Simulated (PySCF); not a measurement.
**29Si chemical shifts**

How the numbers were obtained: geometry from GFN2-xTB, shielding tensors at PBE0/pcSseg-1 (GIAO), in PySCF 2.14 (one conformer, fast rotation and ring inversion assumed for equivalent nuclei, gas phase, non-relativistic Hamiltonian).

Shieldings were converted by a linear fit to measured shifts: 29Si: δ = 279.94 − 0.822σ (rms 8.9 ppm, 72 shifts, 25.8 ppm with the 6 outliers that the fit left out vs TMS, solution or neat liquid). A few per cent of atoms miss by over 2 rms, more outside the fitted compound classes.

Task: Give the 29Si shifts of `CCO[C@H]1C=CC[SiH2]1`, `C=CS[SiH2]C(F)(F)F`, `CC(=O)/C=C/[SiH](C)C`, `CC[Si@@H](N)S[SiH2]N`, `C=CCO[SiH2]C(=C)C`.

Result: 
```csv
compound,environment,δ (ppm)
CCO[C@H]1C=CC[SiH2]1,"silicon bonded to 2 C, 2 H, in a 5-membered ring",-36.7
C=CS[SiH2]C(F)(F)F,"silicon bonded to C, S, 2 H",-34.3
CC(=O)/C=C/[SiH](C)C,"silicon bonded to 3 C, H",-29.1
[CH3:1][CH2:2][Si@@H:3]([NH2:4])[S:5][SiH2:6][NH2:7],"Si3: silicon bonded to C, N, S, H",-16.3
[CH3:1][CH2:2][Si@@H:3]([NH2:4])[S:5][SiH2:6][NH2:7],"Si6: silicon bonded to N, S, 2 H",-27.4
C=CCO[SiH2]C(=C)C,"silicon bonded to C, O, 2 H",-36.5
```

Task: Match the shifts -12.1, -34.5, -43.8, -64.0, -88.9 ppm to `[SiH3]C#C[SiH3]`, `CC/C=C(/CCF)[SiH2]O`, `CNP1(=N[SiH3])C=CC=C1`, `C[C@H](CF)C[SiH](F)F`, `C=C(COC)[SiH2]OC(C)=S`.

Result: -12.1: C[C@H](CF)C[SiH](F)F (silicon bonded to C, 2 F, H); -34.5: CC/C=C(/CCF)[SiH2]O (silicon bonded to C, O, 2 H); -43.8: C=C(COC)[SiH2]OC(C)=S (silicon bonded to C, O, 2 H); -64.0: CNP1(=N[SiH3])C=CC=C1 (silicon bonded to N, 3 H); -88.9: [SiH3]C#C[SiH3] (silicon bonded to C, 3 H).

Time and hardware: 10 timed runs behind this (PBE0/pcSseg-1 NMR shielding; inputs of 10 to 22 atoms) took 5.5 s to 1.7 min of wall time each (median 54 s), on one thread of various Arm Neoverse and Intel Xeon processors (where recorded). Some hosts were shared with other jobs.
